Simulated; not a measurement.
Molecular dynamics, step by step

C8H8O3Si, singlet, PBE0-D4/def2-SVP. Settings (timestep in fs, temperature in K, friction in 1/fs; T counts 60 degrees of freedom, while the starting velocities carry no drift of the centre of mass, so T starts below the set value):

```yaml
hamiltonian: {xc: pbe0, dispersion: d4}
md: {n_steps: 40, timestep: 0.25, temperature: 200, ensemble: nvt_langevin, seed: 613, friction: 0.002, initial_velocities: maxwell_boltzmann}
```

Start, the saddle point found with PBE0-D4 in triple zeta (not stationary at another level):

```json
{"atom": "C1", "x (Å)": "-1.4261", "y (Å)": "0.1015", "z (Å)": "-0.8167"}
{"atom": "C2", "x (Å)": "-0.6080", "y (Å)": "1.1823", "z (Å)": "-1.1057"}
{"atom": "C3", "x (Å)": "0.7589", "y (Å)": "0.8833", "z (Å)": "-1.2780"}
{"atom": "C4", "x (Å)": "1.1031", "y (Å)": "-0.4516", "z (Å)": "-1.1352"}
{"atom": "Si5", "x (Å)": "-0.4817", "y (Å)": "-1.3933", "z (Å)": "-1.4025"}
{"atom": "C6", "x (Å)": "-0.6624", "y (Å)": "-0.4812", "z (Å)": "1.2396"}
{"atom": "C7", "x (Å)": "0.6789", "y (Å)": "-0.7749", "z (Å)": "1.0702"}
{"atom": "C8", "x (Å)": "1.4441", "y (Å)": "0.4100", "z (Å)": "1.4912"}
{"atom": "O9", "x (Å)": "2.6165", "y (Å)": "0.5774", "z (Å)": "1.6048"}
{"atom": "O10", "x (Å)": "0.5334", "y (Å)": "1.4124", "z (Å)": "1.7762"}
{"atom": "C11", "x (Å)": "-0.7482", "y (Å)": "0.8899", "z (Å)": "1.7679"}
{"atom": "O12", "x (Å)": "-1.6840", "y (Å)": "1.5188", "z (Å)": "2.1475"}
{"atom": "H13", "x (Å)": "-2.4857", "y (Å)": "0.2382", "z (Å)": "-0.6404"}
{"atom": "H14", "x (Å)": "-0.9565", "y (Å)": "2.2095", "z (Å)": "-1.0716"}
{"atom": "H15", "x (Å)": "1.4961", "y (Å)": "1.6730", "z (Å)": "-1.3808"}
{"atom": "H16", "x (Å)": "2.1337", "y (Å)": "-0.7721", "z (Å)": "-1.2222"}
{"atom": "H17", "x (Å)": "-0.7170", "y (Å)": "-1.6351", "z (Å)": "-2.8518"}
{"atom": "H18", "x (Å)": "-0.6640", "y (Å)": "-2.6588", "z (Å)": "-0.6512"}
{"atom": "H19", "x (Å)": "-1.4710", "y (Å)": "-1.1787", "z (Å)": "1.3938"}
{"atom": "H20", "x (Å)": "1.1400", "y (Å)": "-1.7504", "z (Å)": "1.0647"}
```

| step | time (fs) | potential energy less the start (meV) | kinetic energy (meV) | T (K) |
| --- | --- | --- | --- | --- |
| 0 | 0.00 | 0.0 | 491.2 | 190 |
| 2 | 0.50 | 9.2 | 477.3 | 185 |
| 4 | 1.00 | 38.5 | 438.5 | 170 |
| 6 | 1.50 | 82.1 | 398.6 | 154 |
| 8 | 2.00 | 131.3 | 341.9 | 132 |
| 10 | 2.50 | 177.3 | 296.8 | 115 |
| 12 | 3.00 | 213.9 | 260.4 | 101 |
| 14 | 3.50 | 236.9 | 244.3 | 95 |
| 16 | 4.00 | 247.2 | 233.7 | 90 |
| 18 | 4.50 | 247.7 | 235.8 | 91 |
| 20 | 5.00 | 243.2 | 239.0 | 92 |
| 22 | 5.50 | 240.0 | 246.0 | 95 |
| 24 | 6.00 | 241.4 | 246.9 | 95 |
| 26 | 6.50 | 249.8 | 238.8 | 92 |
| 28 | 7.00 | 263.3 | 230.8 | 89 |
| 30 | 7.50 | 274.9 | 218.8 | 85 |
| 32 | 8.00 | 276.8 | 214.4 | 83 |
| 34 | 8.50 | 264.1 | 230.2 | 89 |
| 36 | 9.00 | 240.3 | 253.0 | 98 |
| 38 | 9.50 | 213.1 | 277.3 | 107 |
| 40 | 10.00 | 191.4 | 294.1 | 114 |

Step 12, positions (Å) and forces (eV/Å):

| atom | x | y | z | Fx | Fy | Fz |
| --- | --- | --- | --- | --- | --- | --- |
| C1 | -1.425 | 0.101 | -0.798 | -0.484 | -0.739 | 0.053 |
| C2 | -0.606 | 1.173 | -1.092 | -0.822 | 1.050 | -0.222 |
| C3 | 0.752 | 0.895 | -1.288 | 0.273 | -1.085 | 0.395 |
| C4 | 1.106 | -0.460 | -1.130 | 0.628 | 0.570 | -0.084 |
| Si5 | -0.484 | -1.390 | -1.411 | 0.090 | -0.573 | 0.638 |
| C6 | -0.646 | -0.472 | 1.242 | -3.096 | -1.372 | 0.442 |
| C7 | 0.670 | -0.776 | 1.070 | 1.527 | 0.281 | -0.277 |
| C8 | 1.450 | 0.406 | 1.494 | -1.804 | 0.113 | -0.247 |
| O9 | 2.605 | 0.585 | 1.594 | 1.903 | 0.077 | 0.165 |
| O10 | 0.539 | 1.404 | 1.765 | -0.318 | 0.304 | 0.150 |
| C11 | -0.760 | 0.895 | 1.771 | 2.327 | -0.746 | -0.528 |
| O12 | -1.672 | 1.519 | 2.148 | -1.739 | 1.067 | 0.646 |
| H13 | -2.506 | 0.237 | -0.669 | 0.194 | 0.000 | 0.087 |
| H14 | -1.052 | 2.183 | -1.075 | 0.545 | -0.110 | -0.004 |
| H15 | 1.497 | 1.666 | -1.353 | 0.410 | 0.588 | -0.161 |
| H16 | 2.176 | -0.757 | -1.207 | -0.703 | 0.087 | 0.020 |
| H17 | -0.709 | -1.687 | -2.821 | -0.137 | 0.051 | -0.743 |
| H18 | -0.637 | -2.686 | -0.683 | -0.031 | 0.096 | 0.077 |
| H19 | -1.502 | -1.197 | 1.470 | 1.272 | 0.975 | -0.493 |
| H20 | 1.183 | -1.720 | 1.038 | -0.034 | -0.633 | 0.087 |

Last step (40):

```xyz
20
angstrom
C -1.4311 0.0791 -0.7492
C -0.6236 1.1730 -1.0692
C 0.7489 0.8995 -1.2992
C 1.1148 -0.4562 -1.1226
Si -0.4847 -1.3878 -1.4258
C -0.6704 -0.4707 1.2461
C 0.6934 -0.7840 1.0572
C 1.4300 0.4030 1.4917
O 2.6091 0.6039 1.5749
O 0.5445 1.3966 1.7454
C -0.7334 0.8906 1.7707
O -1.6723 1.5337 2.1583
H -2.5064 0.2158 -0.6923
H -1.0771 2.1513 -1.0786
H 1.4928 1.7013 -1.3366
H 2.1560 -0.7317 -1.1765
H -0.7035 -1.7395 -2.8990
H -0.5960 -2.7017 -0.7324
H -1.4341 -1.1555 1.5536
H 1.1959 -1.7333 0.9996
```

Hardware: 4 CPU threads of an AMD EPYC 7R13 and a share of one NVIDIA H100, shared host. Wall time 52 s; peak host memory 1.3 GiB.
